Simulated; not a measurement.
Consider the formal exchange of groups at a B–C bond: `BC(O)=[Se]` + `CBF` → `BCBF` + `OC=[Se]`.

Computed with an electronic-structure code on PBE0-D4/def2-TZVP structures; ΔE is electronic, products minus reactants. CCSD(T)/CBS is the MP2 limit (def2-TZVPP, def2-QZVPP) plus CCSD(T) − MP2 in def2-TZVPP, frozen cores. This one scheme is used for every species. DFT in def2-TZVPP. For Se outer-core shells are correlated without core-valence functions, which leaves a few kJ/mol of doubt a bond. Scalar relativity is left out up to krypton. One conformer a species, not always the lowest. Close contacts that the SMILES don't draw, and that count in the energies: Se···B 2.31 Å in `BC(O)=[Se]`.

| level | ΔE (kcal/mol) |
| --- | --- |
| r2SCAN0-D4 | 10.5 |
| MP2/def2-SVP | 8.8 |

What does CCSD(T)/CBS give? (Best estimate.)

The program gave: +8.2 kcal/mol. The listed levels differ from it by 2.3, 0.6 kcal/mol.

What do rigid-rotor, harmonic-oscillator terms from PBE0-D4/def2-TZVP frequencies (298.15 K, 1 bar) make of the CCSD(T)/CBS value? (Estimate.)

The program gave: ΔZPE = +0.1 kcal/mol, ΔH = +8.3 kcal/mol, ΔS = 3 J/(mol·K), ΔG = +8.2 kcal/mol.

Largest T1 diagnostic among the species: 0.019.

From PBE to PBE0 (25 % exact exchange), in def2-TZVPP and without D4, ΔE moves by −1.5 kcal/mol. Leaving LDA and LC-ωPBE aside and taking each functional with its dispersion term where it has one, the values, not all of them listed here, spread over 5.7 kcal/mol, from BHLYP-D4 to PBE-D4. LDA lies +2.7 kcal/mol from PBE without D4.

CCSD(T)/CBS has its own doubt, a few kJ/mol and more with outer-core shells, so smaller differences from it don't rank the levels.

Wall times of runs on species here (5 to 9 atoms): BHLYP-D4/def2-TZVPP single point (4 runs), 1.3 to 3.3 s each; CCSD(T)/def2-SVP single point (4 runs), 1.3 to 5.5 s each; MP2/def2-QZVPP single point (3 runs), 9 to 21 s each; PBE0-D4/def2-TZVP vibrational analysis (4 runs), 39 s to 1.9 min each. They ran on 2 threads of various AMD EPYC and Arm Neoverse processors. The hosts were shared with other jobs. The program was a development build.
